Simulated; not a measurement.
```yaml
crystal:
  periodic: [false, false, false]
  atoms:
    - {symbol: Ga, position_ang: [0.740770, -1.069907, 2.042981]}
    - {symbol: Ga, position_ang: [1.639807, 0.320457, -0.274606]}
    - {symbol: Ga, position_ang: [-1.036553, 1.390444, -0.972254]}
    - {symbol: As, position_ang: [-0.061884, 1.481939, 1.377905]}
    - {symbol: As, position_ang: [0.432779, -0.009332, -2.434983]}
    - {symbol: As, position_ang: [-0.127549, -1.668733, -0.684052]}
    - {symbol: As, position_ang: [-1.587370, -0.444869, 0.945008]}
basis:
  gaussian: {orbitals: def2-TZVPD, initial_orbitals: start.molden}
total_charge: -1
magnetization: {spin_polarized: true, initial_magnetization: 2}
hamiltonian: {xc: pbe0, dispersion: d4}
scf: {omitted_lower_state_checks: [starts]}
output: {orbitals: {seedname: orbitals}}
```

The file start.molden holds the orbitals of an earlier run on this structure, at another level or in another basis.

```sh
$ dft run in.yaml --threads 4 --pin off --events-out ev --progress --plain --max-ram 6963MiB
```

Does this run fit into the memory that it is given?

No. It has 378 basis functions, and the program plans for 8 GiB where 7 GiB are given.

Time and hardware: the PBE0-D4/def2-TZVPD single point behind this (7 atoms in its input) lasted 12 s of wall time on 4 threads of Intel Xeon at 2.5 GHz. The host was shared, so the time is rough. The program was a development build.
